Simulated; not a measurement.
Reactions of C₂H₆BNS (`BC(=N)CS`).

Gas-phase electronic energies from the program, PBE0-D4/def2-TZVP geometries. CBS: MP2 limit from def2 TZ/QZ plus the TZ coupled-cluster correction, frozen cores. This one scheme is used for every species. For Se outer-core shells are correlated without core-valence functions, which leaves a few kJ/mol of doubt a bond. Scalar relativity is left out up to krypton. One conformer a species, not always the lowest. Close contacts that the SMILES don't draw, and that count in the energies: S···B 2.14 Å in `BC(=N)CS`; Se···B 2.27 Å in `BC(N)=[Se]`.

(1) Order these by ΔE at CCSD(T)/CBS, lowest first. (An estimate is asked.)
A. `BC(=N)CS` + H–F → `BC(=N)CF` + H₂S
B. `BC(=N)CS` → `CNBC=S`
C. `BC(=N)CS` + `CCCO` → `BOCCC` + `N=CCS`
D. `BC(=N)CS` + `C=C(F)[SiH3]` → `B/C=C(\F)[SiH3]` + `N=CCS`
E. `BC(=N)CS` → `CB1NCS1`
F. `BC(=N)CS` + `NC(O)=[Se]` → `BC(N)=[Se]` + `N=C(O)CS`
G. `BC(=N)CS` + `FC([SiH3])S` → `BSC(F)[SiH3]` + `N=CCS`

Largest T1 diagnostic: 0.018, for `BC(N)=[Se]`.

Answers

(1) E (-273.7 kJ/mol), B (-150.8 kJ/mol), C (-140.1 kJ/mol), G (-83.6 kJ/mol), F (-54.3 kJ/mol), D (-14.8 kJ/mol), A (+59.6 kJ/mol).

Wall times of runs on species here (2 to 14 atoms): PBE0-D4/def2-TZVP relaxation (16 runs), 0.6 s to 2.7 min each; PBE0-D4/def2-TZVP vibrational analysis (10 runs), 1.2 s to 3.1 min each. They ran on 2 to 4 threads of various Arm Neoverse and Intel Xeon processors (where recorded). Some hosts were shared with other jobs. The program was a development build.
